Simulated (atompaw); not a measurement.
## PBE PAW (atompaw) dataset for radium (Ra), scalar-relativistic all-electron reference.

atompaw 4.2.0.5 input, output lines left out:

```
Ra 88
GGA-PBE scalarrelativistic loggrid 2001 logderivrange -5 5 251
7 7 6 4 0 0
7 1 0
6 2 0
0 0 0
c
c
c
c
c
v
v
c
c
c
c
v
v
c
c
c
v
c
2
3.00 2.55 2.15 2.20
n
n
y
0.8
n
bloechl sinc
3 -0.5 ultrasoft
```

All-electron outer shells of the reference configuration (PBE, scalar-relativistic, ld1.x):

```tsv
shell	level (eV)	outermost node (bohr)	outermost maximum (bohr)
5p	-159.62	0.43	0.77
5d	-69.20	0.46	0.88
6s	-34.97	0.86	1.53
6p	-16.58	0.98	1.84
7s	-3.28	2.00	4.10
6d	-1.31	1.22	3.03
7p	-1.01	2.56	5.74
```

(1) Estimate the cutoffs (Ry, on a coarse ladder) from which the occupation-weighted sum of valence levels, in a spherical-Bessel basis at the reference potential, stays within 10 and 1 mRy of its value at 400 Ry.

(2) Does the potential have ghost states?

(3) Is the overlap operator S = 1 + Σ q|β⟩⟨β| positive definite (Bessel basis up to 400 Ry)?

Results:

(1) 35 Ry and 45 Ry.

(2) Ghost state, extra bound levels that the all-electron valence spectrum of the same l lacks: s at -27.4 eV. A true bound ghost makes a file unfit for plane-wave use. The logarithmic derivative shows an extra or strongly shifted pseudo pole above the reference energy (p near 1.52 Ry).

(3) Barely: its lowest eigenvalue is 0.014 (d channel).

Run time: the atompaw run behind this took 9.2 s (wall time) on one thread (processor not recorded).
